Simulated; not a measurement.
Species: C4H10N, net charge 0, doublet state. It need not be the lowest isomer of its formula. 
Coordinates optimised at B3LYP-D3(BJ)/def2-TZVP:
```xyz
15

C      2.3759    -0.7073    -0.1009
C      1.2525     0.3134    -0.0015
N     -0.0423    -0.3065    -0.0222
C     -1.1214     0.6360     0.0704
C     -2.4801    -0.0473     0.0462
H      2.3276    -1.4102     0.7318
H      2.2924    -1.2778    -1.0268
H      3.3510    -0.2168    -0.0835
H      1.3233     1.0430    -0.8256
H      1.3583     0.9116     0.9189
H     -1.0089     1.2334     0.9906
H     -1.0439     1.3647    -0.7539
H     -2.5716    -0.7443     0.8802
H     -2.6069    -0.6119    -0.8784
H     -3.2863     0.6854     0.1175
```
Charge 0, spin multiplicity 2.

Total electronic energies in hartree. Valence correlation only, unless marked. Open shells are spin-unrestricted. Spin-orbit coupling is left out. No relativistic terms. CBS marks a two-point X^-3 extrapolation of the correlation energy; Hartree-Fock from the larger set.

| level | program | energy (Eh) |
|---|---|---|
| RI-HF/cc-pVTZ | unnamed code | -211.77914 |
| PBE/def2-TZVPD | unnamed code | -212.92112 |
| PBE-D4/def2-TZVPD | unnamed code + dftd4 | -212.93001 |
| B3LYP-D3(BJ)/def2-TZVPD | unnamed code + dftd3 | -213.24445 |
| BHLYP-D4/def2-TZVPD | unnamed code + dftd4 | -213.09322 |
| LC-wPBE/def2-TZVPD | unnamed code | -213.08717 |
| wB97M-V/def2-TZVPD | unnamed code | -213.09359 |
| CCSD(T)/cc-pwCVTZ | unnamed code | -212.76337 |
| CCSD(T)/CBS(cc-pVTZ,cc-pVQZ) | unnamed code | -212.8517 |

Totals of different functionals don't rank their quality; only differences between species are comparable.
